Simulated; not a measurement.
`CC[SiH2][GaH2]` + `B[CH2][SnH3]` → `CC[SiH2][SnH3]` + `B[CH2][GaH2]`  (redistribution)

Gas-phase electronic energies from the program, PBE0-D4/def2-TZVP geometries. CCSD(T)/CBS adds triple-zeta CCSD(T) − MP2 to the extrapolated MP2 energy (def2 sets, frozen cores). DFT in def2-TZVPP. def2 core potentials past Kr. For Ga, Sn outer-core shells are correlated without core-valence functions, which leaves a few kJ/mol of doubt a bond. Scalar relativity is left out up to krypton. One conformer a species, not always the lowest.

Is it downhill or uphill in electronic energy at CCSD(T)/CBS, and by how much? (An estimate is asked.)

The calculation gave: Downhill: ΔE = -25.9 kJ/mol.

What do these levels give: ωB97X-V, B2PLYP, PBE0, MP2/def2-TZVPP, SCS-MP2/def2-TZVPP, CCSD(T)/def2-TZVPP? (Best estimate.)

The calculation gave: ωB97X-V -26.9, B2PLYP -26.8, PBE0 -25.8, MP2/def2-TZVPP -27.4, SCS-MP2/def2-TZVPP -26.2, CCSD(T)/def2-TZVPP -24.2 kJ/mol.

Largest T1 diagnostic among the species: 0.012.

Wall times of runs on species here: PBE0-D4/def2-TZVP vibrational analysis (3 runs), 85 s to 2.5 min each. They ran on 2 to 4 threads of various Arm Neoverse and Intel Xeon processors. Shared hosts; development build.
